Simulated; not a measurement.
Question: All-electron atom: Rf12+ in [Rn] 5f6. Method: Dirac Kohn-Sham, BLYP, spin-unpolarised, spherical densities, point nucleus; open shells are shared between the two j in proportion to 2j + 1; speed of light set to 13703.6 atomic units (100 times the physical value, a model run); computed with a radial shooting solver on a logarithmic mesh with Libxc functionals. Some entries of the table are withheld. Estimate them.

| orbital | occ. | eigenvalue (eV) | r(max) (bohr) | <r> (bohr) |
|---|---|---|---|---|
| 1s1/2 | 2 | -129842.4 | 0.009650 | 0.01453 |
| 2s1/2 | 2 | -23290.18 | 0.05204 | 0.06052 |
| 2p1/2 | 2 | -22634.05 | 0.04021 | 0.05096 |
| 2p3/2 | 4 | -22633.59 | 0.04021 | 0.05096 |
| 3s1/2 | 2 | -6292.661 | 0.1396 | 0.1492 |
| 3p1/2 | 2 | -5962.996 | 0.1304 | 0.1411 |
| 3p3/2 | 4 | -5962.889 | 0.1304 | 0.1411 |
| 3d3/2 | 4 | -5346.491 | (1) | 0.1216 |
| 3d5/2 | 6 | -5346.461 | (2) | 0.1216 |
| 4s1/2 | 2 | -1867.961 | 0.2994 | 0.3114 |
| 4p1/2 | 2 | -1709.042 | 0.2951 | 0.3089 |
| 4p3/2 | 4 | -1709.013 | 0.2951 | 0.3089 |
| 4d3/2 | 4 | -1410.939 | 0.2811 | 0.3010 |
| 4d5/2 | 6 | -1410.931 | 0.2811 | 0.3010 |
| 4f5/2 | 6 | -993.3290 | 0.2326 | (3) |
| 4f7/2 | 8 | -993.3265 | 0.2326 | (4) |
| 5s1/2 | 2 | -597.2505 | 0.5921 | 0.6123 |
| 5p1/2 | 2 | -529.5929 | 0.6031 | 0.6284 |
| 5p3/2 | 4 | -529.5848 | 0.6031 | 0.6284 |
| 5d3/2 | 4 | -407.4459 | 0.6270 | 0.6665 |
| 5d5/2 | 6 | -407.4440 | 0.6270 | 0.6665 |
| 5f5/2 | 2.57143 | -253.4209 | 0.6780 | 0.7594 |
| 5f7/2 | 3.42857 | -253.4204 | 0.6780 | 0.7594 |
| 6s1/2 | 2 | -236.4018 | 1.149 | 1.185 |
| 6p1/2 | 2 | -211.0032 | 1.205 | 1.249 |
| 6p3/2 | 4 | -211.0010 | 1.205 | 1.249 |

Answer: 
(1) 3d3/2 r(max) (bohr): 0.1011
(2) 3d5/2 r(max) (bohr): 0.1011
(3) 4f5/2 <r> (bohr): 0.2805
(4) 4f7/2 <r> (bohr): 0.2805

Time and hardware: the calculation behind this needed 0.15 s on one thread (processor not recorded).
